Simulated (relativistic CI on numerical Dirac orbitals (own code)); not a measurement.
Method of calculation: Dirac-Coulomb-Breit CI, KLI orbitals optimised for each configuration, QED by a radiative potential, unscaled Slater integrals (own radial code, finite nucleus).

Configurations in the expansion (outside the closed core [Ar] 3d10): 4s2.4p6.4d9, 4s2.4p6.4d8.4f, 4s2.4p5.4d10, 4s2.4p5.4d9.4f, 4s.4p6.4d10, 4s.4p6.4d9.4f, 4s2.4p6.4d8.5s, 4s2.4p6.4d7.4f.5s, 4s2.4p6.4d8.5p, 4s2.4p5.4d9.5s, 4s2.4p6.4d8.5f, 4s2.4p6.4d7.5s.5p, 4p6.4d10.4f, 4s2.4p5.4d9.5d, 4s2.4p6.4d8.6p, 4p6.4d10.5p, 4p6.4d9.4f2, 4p6.4d8.4f3, 4p5.4d10.4f2, 4p5.4d9.4f3, 4p6.4d8.4f2.5s, 4s2.4p6.4d7.5s2, 4s2.4p6.4d6.4f.5s2, 4s2.4p5.4d7.4f.5s2, 4s.4p6.4d7.4f.5s2, 4p6.4d10.5s, 4p5.4d10.4f.5s. Double excitations out of closed p, d and f shells are left out; levels of such configurations are missing from the list, as are those of other unlisted configurations, and high levels can miss mixing partners. These lack a partner that the ground configuration has and come out too high: 4s2.4p6.4d8.5p, 4s2.4p5.4d9.5s, 4s2.4p6.4d8.5f, 4s2.4p5.4d9.5d, 4s2.4p6.4d8.6p.

At this charge energies of transitions that change n are usually good to better than 1 %, and those within a shell (Δn = 0) to a few per cent.

Outline of the computed level scheme of Rg LXVII. Lowest level of each configuration: 4s2.4p6.4d9 2D_5/2 at 0.000 eV; 4s2.4p6.4d8.4f 2F°_5/2 at 370.316 eV; 4s2.4p5.4d10 2P°_3/2 at 485.283 eV.

Some strong electric-dipole decays among the lowest 45 levels: 4s2.4p6.4d8.4f 2F°_7/2 → 4s2.4p6.4d9 2D_5/2 (1.8e+12 s⁻¹); 4s2.4p6.4d8.4f 2F°_5/2 → 4s2.4p6.4d9 2D_5/2 (1.8e+12 s⁻¹); 4s2.4p5.4d10 2P°_3/2 → 4s2.4p6.4d9 2D_5/2 (9.1e+11 s⁻¹); 4s2.4p6.4d8.4f 2D°_3/2 → 4s2.4p6.4d9 2D_5/2 (2.1e+11 s⁻¹); 4s2.4p6.4d8.4f 2P°_3/2 → 4s2.4p6.4d9 2D_5/2 (2.0e+11 s⁻¹); 4s2.4p5.4d10 2P°_3/2 → 4s2.4p6.4d9 2D_3/2 (3.7e+10 s⁻¹); 4s2.4p6.4d8.4f 2F°_7/2 → 4s2.4p6.4d9 2D_5/2 (3.4e+10 s⁻¹); 4s2.4p6.4d8.4f 4G°_5/2 → 4s2.4p6.4d9 2D_5/2 (3.0e+10 s⁻¹).

LS names give the leading component of a level, which can be under half, so a name can repeat, a term be missing and a line seem to break the LS rules.

Cost: the calculation behind this took 11 s of wall time on one thread of Intel Xeon Platinum 8223CL (Skylake/Cascade Lake). The host was shared, so the time is rough.
